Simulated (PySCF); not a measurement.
Successive ionisation energies of einsteinium

Calculated with PySCF 2.14, two-component X2C-1e (Gaussian nucleus, no Breit or QED terms), each ion in its own even-tempered basis; GMP2 freezes the deep shells of the larger ions and drops the highest virtual spinors; eV.

| ion | configuration | GHF (spin-free) | GHF (screened spin-orbit) | GMP2 (screened spin-orbit) | NIST | kind |
| --- | --- | --- | --- | --- | --- | --- |
| Es⁸⁹⁺ | [Ne] | 31137.8 | 29721.2 | 29723.0 | 29700 ± 300 | theoretical |
| Es⁹⁰⁺ | [He] 2s2 2p5 | 31609.5 | 30185.3 | 30187.1 | 30100 ± 300 | theoretical |
| Es⁹¹⁺ | [He] 2s2 2p4 | 32084.6 | 30691.1 | 30692.0 | 30700 ± 300 | theoretical |
| Es⁹²⁺ | [He] 2s2 2p3 | 32713.1 | 31162.4 | 31163.2 | 31100 ± 400 | theoretical |
| Es⁹³⁺ | [He] 2s2 2p2 | 33196.2 | 37520.6 | 37522.9 | 37400 ± 400 | theoretical |
| Es⁹⁴⁺ | [He] 2s2 2p1 | 33682.8 | 38152.5 | 38149.3 | 38100 ± 400 | theoretical |
| Es⁹⁵⁺ | [He] 2s2 | 39009.6 | 39009.6 | 39016.6 | 38900 ± 400 | theoretical |
| Es⁹⁶⁺ | [He] 2s1 | 39527.9 | 39527.9 | 39528.2 | 39451.4 ± 1 | theoretical |
| Es⁹⁷⁺ | 1s2 | 154860.0 | 154860.0 | 154863.1 | 154344 ± 6 | theoretical |
| Es⁹⁸⁺ | 1s1 | 157275.7 | 157275.7 | 157275.7 | 156927 ± 6 | theoretical |

(1) Where is the largest relative jump?

## Answers

(1) From Es⁹⁶⁺ to Es⁹⁷⁺: 39528.2 to 154863.1 eV, where the electron removed from 1s2 comes from a deeper shell or subshell.
